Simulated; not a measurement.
`FBC1(F)C=N1` + dimethylamine → `CN(C)BF` + `FC1C=N1` at 600 K and 1 bar (ligand exchange at a B–C bond).

Calculated with an electronic-structure code (gas phase, PBE0-D4/def2-TZVP geometries, no zero-point term in ΔE). CCSD(T)/CBS adds triple-zeta CCSD(T) − MP2 to the extrapolated MP2 energy (def2 sets, frozen cores). Each species was taken in one conformer, which may not be the lowest.

```json
{"species": "`FBC1(F)C=N1`", "CCSD(T)/CBS energy (Eh)": "-356.35270", "H − E (kJ/mol)": "164.4", "S (J/(mol·K))": "394.3"}
{"species": "`CNC`", "CCSD(T)/CBS energy (Eh)": "-135.00321", "H − E (kJ/mol)": "284.6", "S (J/(mol·K))": "333.5"}
{"species": "`CN(C)BF`", "CCSD(T)/CBS energy (Eh)": "-259.69840", "H − E (kJ/mol)": "317.6", "S (J/(mol·K))": "404.2"}
{"species": "`FC1C=N1`", "CCSD(T)/CBS energy (Eh)": "-231.70883", "H − E (kJ/mol)": "133.2", "S (J/(mol·K))": "312.7"}
```

H − E and S are ideal-gas, rigid-rotor, harmonic terms from PBE0-D4/def2-TZVP, for one conformer and one mirror image of each species. 1 Eh = 2625.50 kJ/mol, R = 8.31446 J/(mol·K).

Question: By hand: ΔE, ΔH, ΔS and ΔG.

Answer: ΔE = (-259.69840) + (-231.70883) − (-356.35270) − (-135.00321) = -0.05132 Eh = -134.7 kJ/mol. Δ(H − E) = 317.6 + 133.2 − 164.4 − 284.6 = 1.8, so ΔH = -132.9 kJ/mol. ΔS = 404.2 + 312.7 − 394.3 − 333.5 = -10.9 J/(mol·K). ΔG = -132.9 − 600 × (-10.9)/1000 = -126.4 kJ/mol.

Question: By hand: the equilibrium constant, and the temperature at which ΔG would vanish if ΔH and ΔS stayed fixed.

Answer: log₁₀ K = −ΔG/(RT ln 10) = 11.0. ΔG = 0 at ΔH/ΔS = 12193 K, far beyond where these terms or the molecules hold.

The number of gas molecules stays the same, so ΔS is small and ΔH decides. A doubt of 5 kJ/mol in ΔE shifts log₁₀ K by 0.4 here. Other conformers and mirror images would add mixing entropy, several J/(mol·K) or more a flexible species. These are equilibria of isolated gas molecules and say nothing of rates. Largest T1 diagnostic: 0.013 (customary marks: 0.02 for closed shells, 0.045 for open ones).

Wall times of runs on species here (6 to 12 atoms): PBE0-D4/def2-TZVP relaxation (4 runs), 10 to 36 s each; PBE0-D4/def2-TZVP vibrational analysis (4 runs), 44 s to 1.9 min each. They ran on 2 to 4 threads of Arm Neoverse V1 or Intel Xeon 6975P-C (where recorded). Some hosts were shared, and the program was a development build.
